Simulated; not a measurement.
Reactions of `CC1(C)COC1`.

Program: an electronic-structure code. Geometries: PBE0-D4/def2-TZVP. ΔE: electronic, gas phase. CCSD(T)/CBS adds triple-zeta CCSD(T) − MP2 to the extrapolated MP2 energy (def2 sets, frozen cores). This one scheme is used for every species. DFT in def2-TZVPP. For Ti outer-core shells are correlated without core-valence functions, which leaves a few kJ/mol of doubt a bond. Scalar relativity is left out up to krypton. One conformer a species, not always the lowest.

| reaction | PBE-D4 (kJ/mol) | CCSD(T)/CBS(def2) (kJ/mol) |
| --- | --- | --- |
| `CC1(C)COC1` + `[OH][Ti]([SH])([Cl])[Cl]` → `C[O][Ti]([SH])([Cl])[Cl]` + `CC1COC1` | 36 | 42 |
| `CC1(C)COC1` + `[OH][AlH2]` → `C[O][AlH2]` + `CC1COC1` | 65 | 74 |
| `CC1(C)COC1` + `FC1BN1` → `CN1BC1F` + `CC1COC1` | 16 | 24 |
| `CC1(C)COC1` + `NB(Cl)Cl` → `CNB(Cl)Cl` + `CC1COC1` | 37 | 42 |

Largest T1 diagnostic: 0.026, for `[OH][Ti]([SH])([Cl])[Cl]`, so its coupled-cluster energy is less sure.

Wall-clock times of runs on species here: PBE0-D4/def2-TZVP vibrational analysis (8 runs), 22 s to 9.2 min each. They ran on 2 to 4 threads of various AMD EPYC and Arm Neoverse processors (where recorded), plus one NVIDIA H100 GPU for one of the runs. Some shared hosts and GPUs; development build.
